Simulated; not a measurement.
Valence configurations of the bohrium ion Bh3+ (all share [Rn]). Calculated with a radial shooting solver on a logarithmic mesh with Libxc functionals: scalar-relativistic Kohn-Sham, PBE, spin-polarised, spherical densities, finite nucleus; open shells are filled with parallel spins first (spin-orbit coupling, left out, can overturn this in heavy ions); Fermi nuclear charge, rms radius 5.97 fm (estimated from 0.836 A^(1/3) + 0.57 fm). Energies are relative to 5f14 6d4; eigenvalues in eV for spin up.

\begin{tabular}{lrrrrrr}
valence & E (eV) & moment (Bohr magnetons) & e(5f) & e(6d) & e(7p) & e(7s) \\ \hline
5f14 6d4 & 0.000 & 4 & -65.095 & -32.001 & - & - \\
5f13 6d4 7p1 & 47.186 & 6 & -75.803 & -36.748 & -23.497 & - \\
5f14 6d2 7p2 & 23.614 & 4 & -73.394 & -37.536 & -24.683 & - \\
5f14 6d3.5 7s0.5 & -0.006 & 4 & -66.218 & -32.710 & - & -32.647 \\
5f13 6d3 7p2 & 61.020 & 6 & -80.033 & -39.566 & -25.158 & - \\
5f12 6d6 & 76.613 & 6 & -78.176 & -35.182 & - & - \\
5f13 6d3 7s1 7p1 & 48.877 & 6 & -78.185 & -38.202 & -24.235 & -36.335 \\
5f13 6d5 & 34.556 & 6 & -71.565 & -33.814 & - & - \\
5f14 6d3.5 7p0.5 & 5.490 & 4 & -67.169 & -33.428 & -22.154 & - \\
5f12 6d5 7p1 & 86.892 & 8 & -82.390 & -38.584 & -23.938 & - \\
\end{tabular}

NIST lists [Rn] 5f14 6d4 as the ground configuration; this level of theory puts 5f14 6d3.5 7s0.5 lower, by 0.006 eV. The energies are those of spherical high-spin densities, not of single terms.

Cost: 10 timed runs behind this needed 0.38 to 0.41 s of wall time each (median 0.4 s), on one thread (processor not recorded).
